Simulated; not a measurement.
Results of a calculation; reference values are marked as such.
Initial-state core-level shifts of neutral nobelium when its valence configuration changes from [Rn] 5f14 7s2. Code: a radial shooting solver on a logarithmic mesh with Libxc functionals. Model: scalar-relativistic Kohn-Sham, PBE, spin-unpolarised, spherical densities, point nucleus. Shifts are changes of the shell-averaged eigenvalues in eV (positive: less bound).

5f12 6d2 7s2: 1s -11.935; 3s -13.120; 5d -12.090; 6s -8.741
5f13 6d1 7s2: 1s -6.089; 3s -6.628; 5d -6.217; 6s -4.707
5f13 6d2 7s1: 1s -5.785; 3s -6.286; 5d -5.846; 6s -4.287
5f12 6d3 7s1: 1s -11.252; 3s -12.395; 5d -11.339; 6s -7.951
5f14 6d1 7s1: 1s -0.516; 3s -0.481; 5d -0.461; 6s -0.426
5f14 6d1 7p1: 1s -2.012; 3s -1.948; 5d -1.936; 6s -1.932
5f10 6d4 7s2: 1s -24.066; 3s -26.820; 5d -23.959; 6s -16.242
5f13 6d3: 1s -5.644; 3s -6.108; 5d -5.641; 6s -4.035
5f14 7p2: 1s -3.909; 3s -3.849; 5d -3.886; 6s -3.986

Timing: 10 timed runs behind this took 0.27 to 0.32 s of wall time each (median 0.29 s), on one thread of Arm Neoverse N1. The hosts were shared with other jobs, which can slow a run.
